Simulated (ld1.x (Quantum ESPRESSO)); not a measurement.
# Plane-wave convergence, ultrasoft potential for Pd

Pd, ultrasoft, made with ld1.x (Quantum ESPRESSO) 7.5 (PBE, fully relativistic). Core [Ar] 3d10 4s2, reference 4p6 4d10 5s0 5p0. Waves: 5s (bound, empty): rcut 2.00, rcutus 2.70 bohr; 5s channel at 0.15 Ry: rcut 2.00, rcutus 2.70 bohr; 4p (bound): rcut 1.40, rcutus 1.75 bohr; 5p (bound, empty): rcut 1.40, rcutus 1.75 bohr; 4d (bound): rcut 1.15, rcutus 1.40 bohr; 4d channel at 1.55 Ry: rcut 1.15, rcutus 1.40 bohr. Local part: all-electron potential smoothed inside 2.50 bohr (lloc = -2). Core correction: Bessel-smoothed model core, default radius (core density twice the valence density). Augmentation charge: PSQ, radius 1.30 bohr.

Open shells are filled in proportion to 2j + 1 (rel_dist='average').

The pseudo-atom Hamiltonian at the reference potential is diagonalised in spherical Bessel functions j_l(qr) that vanish at 20 bohr, with q² up to the cutoff. All-electron valence levels (Ry): 5s -0.2443, 4p1/2 -3.9854, 5p1/2 -0.0267, 4p3/2 -3.6601, 5p3/2 -0.0217, 4d3/2 -0.3172, 4d5/2 -0.2853.

Problem. How do the lowest levels (Ry) of each channel move with the cutoff, and are there ghosts?

Solution.

```csv
cutoff (Ry),s #1,s #2,p1/2 #1,p1/2 #2,p3/2 #1,p3/2 #2,p3/2 #3,d3/2 #1,d5/2 #1,d5/2 #2,f #1,Σ f·Δε (mRy)
8,-0.2443,0.0217,-3.4378,-0.0024,-3.1316,-0.0009,0.0806,0.0649,0.0649,0.1471,0.1139,6839.7
12,-0.2444,0.0217,-3.8258,-0.0072,-3.5056,-0.0056,0.0769,0.0634,0.0635,0.1359,0.1139,4553.1
18,-0.2444,0.0217,-3.9613,-0.0107,-3.6369,-0.0089,0.0746,0.0316,0.0385,0.0818,0.1139,3479.6
21,-0.2444,0.0217,-3.9759,-0.0120,-3.6510,-0.0102,0.0737,-0.0352,-0.0207,0.0723,0.1139,2771.6
30,-0.2444,0.0217,-3.9846,-0.0195,-3.6593,-0.0164,0.0699,-0.2123,-0.1863,0.0688,0.1139,1019.1
40,-0.2444,0.0217,-3.9850,-0.0256,-3.6597,-0.0207,0.0676,-0.3039,-0.2726,0.0683,0.1139,132.3
50,-0.2444,0.0217,-3.9853,-0.0261,-3.6600,-0.0210,0.0675,-0.3161,-0.2842,0.0682,0.1139,11.7
60,-0.2444,0.0217,-3.9853,-0.0262,-3.6600,-0.0210,0.0674,-0.3167,-0.2848,0.0682,0.1139,6.2
70,-0.2444,0.0217,-3.9854,-0.0263,-3.6601,-0.0211,0.0674,-0.3168,-0.2849,0.0682,0.1139,4.8
90,-0.2444,0.0217,-3.9854,-0.0263,-3.6601,-0.0211,0.0674,-0.3172,-0.2853,0.0682,0.1139,1.0
110,-0.2444,0.0217,-3.9854,-0.0263,-3.6601,-0.0211,0.0674,-0.3172,-0.2853,0.0682,0.1139,0.6
400,-0.2444,0.0217,-3.9854,-0.0263,-3.6601,-0.0211,0.0674,-0.3173,-0.2853,0.0682,0.1139,0.0
```

Result: no extra level below or beside the all-electron valence levels (s, p1/2, p3/2, d3/2, d5/2, f tested); 10 mRy is reached at 55 Ry and 1 mRy at 90 Ry.

Test run stopped at test 2 of 7 (negative rho).

The run behind this took 1.4 s of wall time on one thread (processor not recorded).
